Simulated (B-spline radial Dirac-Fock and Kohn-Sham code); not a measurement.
Th²⁺: non-radiative channels of the 3d3/2 vacancy

System: Th²⁺ in the configuration [Rn] 5f1 6d1.

These are calculated numbers from an atomic code on a B-spline grid; the model is a relativistic independent-particle model: LDA orbitals of the hole state, radiative multipoles to third order, Auger rates from the Coulomb interaction with a continuum orbital, Dirac-Fock energies. Kinetic energies are configuration averages from the vacuum level; the two-hole energies are estimated from single-hole states.

```
transition  kinetic energy (eV)  width (meV)  share (%)
   M4-M5O4                25.14          174        5.2
   M4-N1N4               1383.6          101        3.0
   M4-N3N4               1746.8          176        5.3
   M4-N4N4               2001.4          164        4.9
   M4-N4N5               2038.8          322        9.6
   M4-N4N6               2377.9          201        6.0
   M4-N4N7               2383.9          237        7.1
   M4-N5N6               2412.8          236        7.0
   M4-N6N6               2749.2          232        6.9
   M4-N6N7               2757.5          667       19.9
```

The listed channels hold 75 % of the non-radiative rate. Summed by principal shells, of 3.35 eV in all: MNN 79.0 %, MNO 12.8 %, MMO 6.3 %, MNP 0.8 %, MOO 0.7 %, MMP 0.4 %.
